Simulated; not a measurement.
`C[SiH2][SiH](F)F` → `C[SiH2]F` + `F[SiH]` at 298.15 K and 1 bar (silylene formation by 1,1-elimination).

Isolated molecules relaxed with PBE0-D4/def2-TZVP; ΔE leaves out vibrations. CCSD(T)/CBS is the MP2 limit (def2-TZVPP, def2-QZVPP) plus CCSD(T) − MP2 in def2-TZVPP, frozen cores. This one scheme is used for every species. Each species was taken in one conformer, which may not be the lowest.

```
           species  CCSD(T)/CBS energy (Eh)  H − E (kJ/mol)  S (J/(mol·K))
`C[SiH2][SiH](F)F`               -819.54558           204.0          371.8
        `C[SiH2]F`               -430.00374           162.7          286.2
          `F[SiH]`               -389.46371            32.3          239.1
```

H − E and S are ideal-gas, rigid-rotor, harmonic terms from PBE0-D4/def2-TZVP, for one conformer and one mirror image of each species. 1 Eh = 2625.50 kJ/mol, R = 8.31446 J/(mol·K).

By hand: ΔE, ΔH, ΔS and ΔG.

ΔE = (-430.00374) + (-389.46371) − (-819.54558) = 0.07813 Eh = 205.1 kJ/mol. Δ(H − E) = 162.7 + 32.3 − 204.0 = -9.0, so ΔH = 196.1 kJ/mol. ΔS = 286.2 + 239.1 − 371.8 = 153.5 J/(mol·K). ΔG = 196.1 − 298.15 × (153.5)/1000 = 150.3 kJ/mol.

By hand: the equilibrium constant, and the temperature at which ΔG would vanish if ΔH and ΔS stayed fixed.

log₁₀ K = −ΔG/(RT ln 10) = -26.3. ΔG = 0 at ΔH/ΔS = 1278 K.

The number of gas molecules changes by +1, which sets the sign of ΔS. A doubt of 5 kJ/mol in ΔE shifts log₁₀ K by 0.9 here. Other conformers and mirror images would add mixing entropy, several J/(mol·K) or more a flexible species. Modes under 60 cm⁻¹, often nearly free rotors, make the harmonic entropy too high. These are equilibria of isolated gas molecules and say nothing of rates. Largest T1 diagnostic: 0.015 (customary marks: 0.02 for closed shells, 0.045 for open ones).

Wall times of runs on species here (3 to 11 atoms): PBE0-D4/def2-TZVPP single point (3 runs), 0.4 to 2.1 s each on 2 to 4 threads; CCSD(T)/def2-QZVPP single point, 4.4 s on 2 threads; PBE0-D4/def2-TZVP relaxation (3 runs), 3 to 10 s each on 2 to 4 threads; PBE0-D4/def2-TZVP vibrational analysis (3 runs), 3.7 to 64 s each on 2 to 4 threads. They ran on AMD EPYC 7R13 or AMD EPYC 9R45 (where recorded). Some hosts were shared with other jobs. The program was a development build.
